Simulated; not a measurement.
Task: Coherent X-ray form factor from a spherical all-electron density. Calculated with a radial shooting solver on a logarithmic mesh with Libxc functionals: Dirac Kohn-Sham, exchange-only PBE, spin-unpolarised, spherical densities, finite nucleus; Fermi nuclear charge, rms radius of each element as measured or else 0.836 A^(1/3) + 0.57 fm.

| sin(theta)/lambda (1/angstrom) | f0 (electrons) |
|---|---|
| 0.05 | 49.932 |
| 0.1 | 49.727 |
| 0.15 | 49.389 |
| 0.2 | 48.922 |
| 0.25 | 48.332 |
| 0.3 | 47.625 |
| 0.4 | 45.897 |
| 0.5 | 43.819 |
| 0.6 | 41.480 |
| 0.8 | 36.395 |
| 1 | 31.338 |
| 1.25 | 25.805 |
| 1.5 | 21.550 |
| 2 | 16.436 |

The species is in the configuration that NIST lists as its ground one. Which atom or ion scatters so?

Result: The radon ion Rn36+, [Kr] 4d10 4f4. Extrapolating in s^2 from the first two rows gives f0(0) = 50.0, near the electron count 50; among species with that count, the fall with angle is slower the higher Z, and the table is that of Z = 86; from so few rows the species is fixed only to a neighbour or two.

The run behind this took 0.1 s of wall time on one thread (processor not recorded).
